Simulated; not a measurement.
Values are calculated unless marked as measured or tabulated.
Species: the californium ion Cf4+. Configuration: [Rn] 5f8 (the NIST ground configuration). Level of theory: Dirac Kohn-Sham, OLYP, spin-unpolarised, spherical densities, point nucleus; open shells fill j = l - 1/2 first (a radial shooting solver on a logarithmic mesh with Libxc functionals).

Normalised radial functions P(r) = r R(r) (large component), r in bohr:

| r | 6p3/2 | 6d3/2 |
|---|---|---|
| 0.0005966 | 0.0006 | 0.0000 |
| 0.0009412 | 0.0015 | 0.0000 |
| 0.001485 | 0.0033 | 0.0001 |
| 0.002343 | 0.0075 | 0.0002 |
| 0.003667 | 0.0162 | 0.0006 |
| 0.005786 | 0.0340 | 0.0018 |
| 0.009129 | 0.0670 | 0.0051 |
| 0.0144 | 0.1180 | 0.0144 |
| 0.02272 | 0.1711 | 0.0378 |
| 0.03585 | 0.1642 | 0.0871 |
| 0.05657 | 0.0090 | 0.1560 |
| 0.08854 | -0.2184 | 0.1687 |
| 0.1397 | -0.1305 | -0.0033 |
| 0.2204 | 0.3009 | -0.2384 |
| 0.3477 | 0.0767 | -0.0516 |
| 0.5486 | -0.5043 | 0.3626 |
| 0.8656 | 0.1557 | 0.0757 |
| 1.366 | 0.9342 | -0.6176 |
| 2.138 | 0.6048 | -0.7390 |
| 3.373 | 0.1213 | -0.3524 |
| 5.321 | 0.0048 | -0.0473 |

6p3/2: eigenvalue -61.818 eV, 4 radial nodes at r = 0.0576, 0.161, 0.365, 0.811 bohr, <r> = 1.61 bohr, 90 % of the charge inside 2.30 bohr. 6d3/2 (empty): eigenvalue -35.513 eV, 3 radial nodes at r = 0.139, 0.366, 0.909 bohr, <r> = 2.14 bohr, 90 % of the charge inside 3.15 bohr.

The run behind this took 0.32 s (wall time) on one thread (processor not recorded).
